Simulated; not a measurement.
Trend from Rf3+ to Hs3+: ionisation energy by Delta-SCF between NIST ground configurations, and size. All-electron calculation, Dirac Kohn-Sham, LDA (Slater exchange, Perdew-Wang correlation), spin-unpolarised, spherical densities, finite nucleus; open shells fill j = l - 1/2 first; Fermi nuclear charge, rms radius of each element as measured or else 0.836 A^(1/3) + 0.57 fm. Program: a radial shooting solver on a logarithmic mesh with Libxc functionals.

species      configuration  IE (eV)  NIST (eV)       kind   -e(HOMO) (eV)  outermost  <r> outermost (bohr)
Rf3+         [Rn] 5f14 7s1   32.264      31.87     theory  28.347 (7s1/2)      7s1/2                  2.69
Db3+         [Rn] 5f14 6d2   33.830         33     theory  28.393 (6d3/2)      6d3/2                  2.01
Sg3+         [Rn] 5f14 6d3   35.748       35.5  semi-emp.  30.153 (6d3/2)      6d3/2                  1.93
Bh3+         [Rn] 5f14 6d4   37.633       37.3  semi-emp.  31.880 (6d3/2)      6d3/2                  1.86
Hs3+     [Rn] 5f14 6d4 7s1   37.924       37.7  semi-emp.  33.390 (7s1/2)      7s1/2                  2.39

Reference values: NIST Atomic Spectra Database (exp. = measured, semi-emp. = semi-empirical, theory = theoretical value adopted there). Spin polarisation and multiplet splitting are left out, so open shells lie too high by an amount that depends on their filling.

Beside tabulated values, note that spin-unpolarised runs miss the spin-polarisation part of the exchange energy of open shells.

Run times: 10 timed runs behind this took 0.25 to 0.28 s of wall time each (median 0.27 s), on one thread (processor not recorded).
